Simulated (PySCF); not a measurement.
The aim was a calculation of C3H10O2Si (SMILES CO[Si](C)(C)O), singlet, at a GFN2-xTB geometry with CASSCF(2,4)/STO-3G in PySCF.

The PySCF input:
```python
from pyscf import gto, scf, mcscf
import numpy

mol = gto.M(
    atom='''
C     2.097242   -0.113721    1.063999
O     0.788090   -0.565261    0.861301
Si   -0.315557    0.000213   -0.186645
C    -0.967349    1.733047    0.277402
C    -1.693908   -1.297158   -0.139022
O     0.432722    0.081110   -1.646735
H     2.095597    0.860639    1.558767
H     2.605372   -0.839909    1.699386
H     2.626575   -0.026358    0.113948
H    -1.306530    1.763255    1.307968
H    -1.805118    2.032705   -0.345493
H    -0.194096    2.489388    0.166239
H    -2.070630   -1.439667    0.866823
H    -2.529774   -0.996285   -0.762532
H    -1.342124   -2.258832   -0.497362
H    -0.043874    0.352280   -2.425511
''',
    basis='sto-3g',
    charge=0,
    spin=0,
    verbose=4,
)

mf = scf.RHF(mol)
mf.kernel()
mc = mcscf.CASSCF(mf, 45, 2)
mc.fix_spin_(ss=0.0)
mc.kernel()
occ = numpy.linalg.eigvalsh(mc.fcisolver.make_rdm1(mc.ci, mc.ncas, mc.nelecas))[::-1]
ss = mc.fcisolver.spin_square(mc.ci, mc.ncas, mc.nelecas)[0]
print('natural occupations', occ.round(4), ' <S^2>', round(ss, 4))
```

What the program printed (banner, timings and long lists left out):

```

******** <class 'pyscf.scf.hf.RHF'> ********
method = RHF
initial guess = minao
damping factor = 0
level_shift factor = 0
DIIS = <class 'pyscf.scf.diis.CDIIS'>
diis_start_cycle = 1
diis_space = 8
diis_damp = 0
SCF conv_tol = 1e-09
SCF conv_tol_grad = None
SCF max_cycles = 50
direct_scf = True
direct_scf_tol = 1e-13
Set gradient conv threshold to 3.16228e-05
Initial guess from minao.
init E= -552.031883920959
  HOMO = -0.300336491020971  LUMO = 0.225404409959085  gap/eV = 14.30614
cycle= 1 E= -551.267993406545  delta_E= 0.764  |g|= 0.593  |ddm|= 4.57
  HOMO = -0.189170743751089  LUMO = 0.487521089410184  gap/eV = 18.41372
cycle= 2 E= -551.393066984326  delta_E= -0.125  |g|= 0.146  |ddm|= 1.02
  HOMO = -0.302641490253097  LUMO = 0.47270844039356  gap/eV = 21.09835
cycle= 3 E= -551.400118528319  delta_E= -0.00705  |g|= 0.0288  |ddm|= 0.229
  HOMO = -0.307676624595888  LUMO = 0.467812746325493  gap/eV = 21.10214
cycle= 4 E= -551.400561454012  delta_E= -0.000443  |g|= 0.00562  |ddm|= 0.0632
  HOMO = -0.307662908774438  LUMO = 0.469388558755416  gap/eV = 21.14465
cycle= 5 E= -551.400579208029  delta_E= -1.78e-05  |g|= 0.00124  |ddm|= 0.0138
  HOMO = -0.307501006164371  LUMO = 0.469662465493148  gap/eV = 21.14770
cycle= 6 E= -551.400580210397  delta_E= -1e-06  |g|= 0.000243  |ddm|= 0.00337
  HOMO = -0.307594591378429  LUMO = 0.46958331138092  gap/eV = 21.14809
cycle= 7 E= -551.400580255142  delta_E= -4.47e-08  |g|= 5.45e-05  |ddm|= 0.000775
  HOMO = -0.307603134538685  LUMO = 0.469578237631339  gap/eV = 21.14818
cycle= 8 E= -551.40058025727  delta_E= -2.13e-09  |g|= 1.55e-05  |ddm|= 0.000161
  HOMO = -0.307601672785064  LUMO = 0.469579160628003  gap/eV = 21.14817
cycle= 9 E= -551.400580257437  delta_E= -1.67e-10  |g|= 3.33e-06  |ddm|= 4.61e-05
  HOMO = -0.307601786322182  LUMO = 0.469579511935946  gap/eV = 21.14818
Extra cycle  E= -551.400580257442  delta_E= -5e-12  |g|= 1.35e-06  |ddm|= 6.82e-06
converged SCF energy = -551.400580257442
Traceback (most recent call last):
  File "input.py", line 33, in <module>
  File "site-packages/pyscf/mcscf/mc1step.py", line 870, in kernel
  File "site-packages/pyscf/mcscf/casci.py", line 878, in check_sanity
AssertionError
```

### Question
Diagnose this run.

### Answer
The active space reaches past the basis. The run stops with an error: `AssertionError`. Mend: 4 orbitals.
```diff
 mf.kernel()
-mc = mcscf.CASSCF(mf, 45, 2)
+mc = mcscf.CASSCF(mf, 4, 2)
 mc.fix_spin_(ss=0.0)
```
The mended run converges to -551.41426 Eh.
